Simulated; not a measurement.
Reactions of `[F][In]([Br])[Br]`.

Isolated molecules relaxed with PBE0-D4/def2-TZVP; ΔE leaves out vibrations. CCSD(T)/CBS is the MP2 limit (def2-TZVPP, def2-QZVPP) plus CCSD(T) − MP2 in def2-TZVPP, frozen cores. This one scheme is used for every species. Functionals use def2-TZVPP. def2 core potentials past Kr. For Br, Hf, In outer-core shells are correlated without core-valence functions, which leaves a few kJ/mol of doubt a bond. Scalar relativity is left out up to krypton. Each species was taken in one conformer, which may not be the lowest.

| reaction | CCSD(T)/CBS(def2) (kJ/mol) |
| --- | --- |
| `[F][In]([Br])[Br]` + `SS` → `S[S][In]([Br])[Br]` + H–F | -41 |
| `[F][In]([Br])[Br]` + `OB(S)Cl` → `[OH][In]([Br])[Br]` + `FB(S)Cl` | 18 |
| `[F][In]([Br])[Br]` + `CC(O)Cl` → `[CH3][In]([Br])[Br]` + `OC(F)Cl` | ? |
| `[F][In]([Br])[Br]` + `N[SiH2]SS` → `S[S][In]([Br])[Br]` + `N[SiH2]F` | -123 |
| `[F][In]([Br])[Br]` + `C[N](C)[Hf]([OH])([N](C)C)[N](C)C` → `[OH][In]([F])[Br]` + `C[N](C)[Hf]([Br])([N](C)C)[N](C)C` | 33 |

Question: Fill in the missing values. (Estimate.)

Answer: the program gave: `[F][In]([Br])[Br]` + `CC(O)Cl` → `[CH3][In]([Br])[Br]` + `OC(F)Cl`: +72.5 kJ/mol.

Largest T1 diagnostic: 0.014, for `[OH][In]([F])[Br]`.

Wall times of runs on species here: PBE0-D4/def2-TZVP vibrational analysis (13 runs), 1.2 s to 3.3 min each. They ran on 2 to 4 threads of various AMD EPYC and Arm Neoverse processors (where recorded), plus one NVIDIA H100 GPU for one of the runs. Some shared hosts and GPUs; development build.
